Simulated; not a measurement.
Values are calculated unless marked as measured or tabulated.
Np0.25+, configuration [Rn] 5f4 6d1 7s1.75 (fractional occupations, a model configuration). Level of theory: Dirac Kohn-Sham, LDA (Slater exchange, Perdew-Wang correlation), spin-unpolarised, spherical densities, finite nucleus; open shells fill j = l - 1/2 first; Fermi nuclear charge, rms radius 5.7436 fm (a radial shooting solver on a logarithmic mesh with Libxc functionals).

X-ray form factor f0, the Fourier transform of the density (f0(0) = 92.75):

| sin(theta)/lambda (1/angstrom) | f0 (electrons) |
|---|---|
| 0.05 | 91.115 |
| 0.1 | 87.231 |
| 0.15 | 82.643 |
| 0.2 | 78.038 |
| 0.25 | 73.603 |
| 0.3 | 69.434 |
| 0.4 | 62.095 |
| 0.5 | 55.992 |
| 0.6 | 50.806 |
| 0.8 | 42.387 |
| 1 | 35.949 |
| 1.25 | 29.737 |
| 1.5 | 24.809 |
| 2 | 18.035 |

Time and hardware: the calculation behind this took 0.29 s of wall time on one thread (processor not recorded).
